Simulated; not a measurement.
**Redistribution: C2H5Br + C3H8Si → C2H8Si + C3H5Br**

Species: C2H5Br (bromoethane) `CCBr`, singlet; C3H8Si `C=CC[SiH3]`, singlet; C2H8Si `CC[SiH3]`, singlet; C3H5Br (allyl bromide) `C=CCBr`, singlet. The partners trade Br for SiH3; both sit on C, so the bond types are kept.

Shapes, held fixed at every level: PBE0-D4/def2-TZVP. Flexible molecules stand in one conformer, not always the lowest. Programs: an electronic-structure code. Electronic energies: no zero-point or thermal term.

Problem. Estimate ΔE of this reaction.

Solution. The highest level, CCSD(T)/def2-TZVPP, gives ΔE = +2.4 kJ/mol; the levels span +0.8 to +3.5. That is about zero within the method's error. The column of differences is taken from that level and isn't an error. No measured value is set beside it here. Relativity is left out for Br. Outer-core shells of Br are correlated in most correlated rows, in sets that cover them unevenly. Core time is wall time times threads, on shared x86 and Arm servers, and rough.

| level | kind | ΔE (kJ/mol) | less CCSD(T)/def2-TZVPP | core time (sum over the molecules) |
| --- | --- | --- | --- | --- |
| HF/def2-TZVPP | Hartree–Fock | +0.8 | -1.6 | – |
| PBE-D4/def2-TZVPP | GGA | +1.2 | -1.2 | 20 s |
| r2SCAN-D4/def2-TZVPP | meta-GGA | +1.9 | -0.5 | 37 s |
| wB97M-V/def2-TZVPP | range-separated hybrid | +3.5 | +1.1 | 82 s |
| wB97X-V/def2-TZVPP | range-separated hybrid | +3.4 | +1.0 | 58 s |
| CCSD/def2-TZVPP | coupled cluster or CI | +2.4 | 0.0 | – |
| CCSD(T)/def2-TZVPP | coupled cluster or CI | +2.4 | 0.0 | 10 min |

Time and hardware: 23 timed runs behind this (inputs of 8 to 12 atoms) needed 1.4 s to 2 min of wall time each (median 7 s), on 2 to 4 threads of Intel Xeon Platinum 8488C (where recorded). Of these: PBE-D4/def2-TZVPP single point (4 runs, 8 to 12 atoms), 1.4 to 2.7 s each; PBE0-D4/def2-TZVP vibrational analysis (3 runs, 8 to 11 atoms), 60 s to 1.7 min each. This isn't a like-for-like benchmark. Some hosts were shared, so the times are rough. The program was a development build.
